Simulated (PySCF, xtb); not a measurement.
C₅H₁₁N₂, SMILES CC(=[N])NC(C)C (connectivity only; charge and spin as stated), charge -1, multiplicity 1. One conformer was computed; it need not be the lowest.

Harmonic wavenumbers (cm⁻¹) from GFN2-xTB run with xtb 6.7.1 at its own minimum, in rising order: 40, 112, 152, 202, 248, 293, 317, 382, 398, 449, 491, 560, 611, 743, 826, 870, 925, 938, 961, 983, 1018, 1112, 1146, 1186, 1294, 1322, 1326, 1345, 1367, 1389, 1469, 1492, 1498, 1506, 1508, 1512, 1892, 2670, 2907, 2915, 2958, 2966, 2975, 2979, 2996, 3016, 3028, 3286.

### Question
What does PySCF 2.14.0 with B3LYP-D3(BJ)/def2-SVPD give at its own minimum? (An estimate is asked for; the answer gives what the named calculation found.)

### Answer
74, 133, 158, 213, 214, 245, 315, 395, 413, 450, 491, 575, 628, 737, 829, 882, 904, 935, 981, 1028, 1064, 1128, 1154, 1200, 1302, 1323, 1336, 1354, 1357, 1429, 1438, 1444, 1450, 1461, 1481, 1497, 1760, 2938, 2948, 2978, 2988, 3000, 3047, 3065, 3110, 3113, 3122, 3486. Paired by order, the mean absolute difference is 40 cm⁻¹ and the zero-point energies are 95.2 and 96.6 kcal/mol.
